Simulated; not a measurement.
Reactions of CH3F3Sn, SMILES `[CH3][Sn]([F])([F])[F]`.

Isolated molecules relaxed with PBE0-D4/def2-TZVP; ΔE leaves out vibrations. CBS: MP2 limit from def2 TZ/QZ plus the TZ coupled-cluster correction, frozen cores. def2 core potentials past Kr. For Ge, I, Sn, W outer-core shells are correlated without core-valence functions, which leaves a few kJ/mol of doubt a bond. Scalar relativity is left out up to krypton. Each species was taken in one conformer, which may not be the lowest.

Problem. Order these by ΔE at CCSD(T)/CBS, lowest first. (An estimate is asked.)
A. `[CH3][Sn]([F])([F])[F]` + `[OH][W]([OH])([OH])([OH])=[S]` → `C[O][W]([OH])([OH])([OH])=[S]` + `[F][SnH]([F])[F]`
B. `[CH3][Sn]([F])([F])[F]` + `[AlH2][SiH2]O[SiH3]` → `[F][Sn]([F])([F])[SiH3]` + `CO[SiH2][AlH2]`
C. `[CH3][Sn]([F])([F])[F]` + `C=CCCF` → `C=[CH][Sn]([F])([F])[F]` + `CCCF`
D. `[CH3][Sn]([F])([F])[F]` + `[CH3][Ge][Cl]` → `[CH3][Sn]([CH3])([F])[F]` + `[F][Ge][Cl]`
E. `[CH3][Sn]([F])([F])[F]` + `FCN[SiH2][SiH3]` → `[CH3][Sn]([F])([F])[SiH3]` + `FCN[SiH2]F`
F. `[CH3][Sn]([F])([F])[F]` + `CCCCC#N` → `[CH3][Sn]([F])([F])[C]#N` + `CCCCF`
G. `[CH3][Sn]([F])([F])[F]` + `O=C=[N][SnH3]` → `O=C=[N][Sn]([F])([F])[F]` + `[CH3][SnH3]`
H. `[CH3][Sn]([F])([F])[F]` + `F[Si](Cl)(Cl)I` → `[CH3][Sn]([F])([F])[Cl]` + `F[Si](F)(Cl)I`

Solution. E (-131.5 kJ/mol), H (-83.3 kJ/mol), D (-72.5 kJ/mol), C (+20.6 kJ/mol), G (+50.7 kJ/mol), A (+88.9 kJ/mol), F (+119.7 kJ/mol), B (+161.5 kJ/mol).

Largest T1 diagnostic: 0.022, for `[OH][W]([OH])([OH])([OH])=[S]`.

Wall times of runs on species here (3 to 15 atoms): PBE0-D4/def2-TZVP relaxation (25 runs), 4.8 s to 2.1 min each on 2 to 4 threads, plus one NVIDIA H100 GPU for 6 of the runs; PBE0-D4/def2-TZVP vibrational analysis (20 runs), 30 s to 3.5 min each on 2 to 4 threads, plus one NVIDIA H100 GPU for 4 of the runs. They ran on various AMD EPYC, Arm Neoverse and Intel Xeon processors (where recorded). Some hosts and some GPUs were shared, so the times are rough. The program was a development build.
